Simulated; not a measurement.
The same silylene extrusion along the group F, Cl, Br.

Calculated with an electronic-structure code (gas phase, PBE0-D4/def2-TZVP geometries, no zero-point term in ΔE). CCSD(T)/CBS adds triple-zeta CCSD(T) − MP2 to the extrapolated MP2 energy (def2 sets, frozen cores). This one scheme is used for every species. DFT in def2-TZVPP. For Br outer-core shells are correlated without core-valence functions, which leaves a few kJ/mol of doubt a bond. Scalar relativity is left out up to krypton. One conformer a species, not always the lowest.

```
                            reaction  CCSD(T)/CBS(def2) (eV)
  `CC[Si](N)(O)F` → `CCF` + `N[Si]O`                    3.90
`CC[Si](N)(O)Cl` → `CCCl` + `N[Si]O`                       ?
`CC[Si](N)(O)Br` → `CCBr` + `N[Si]O`                    3.05
```

(1) Fill in the missing values. (An estimate is asked.)

Largest T1 diagnostic: 0.014, for `N[Si]O`.

## Answers

(1) The calculation gave: `CC[Si](N)(O)Cl` → `CCCl` + `N[Si]O`: +3.19 eV.

Wall times of runs on species here: PBE0-D4/def2-TZVP vibrational analysis (5 runs), 30 s to 2.4 min each. They ran on 2 threads of AMD EPYC 7R13 or Arm Neoverse V1 (where recorded), plus one NVIDIA H100 GPU for one of the runs. Some shared hosts and GPUs; development build.
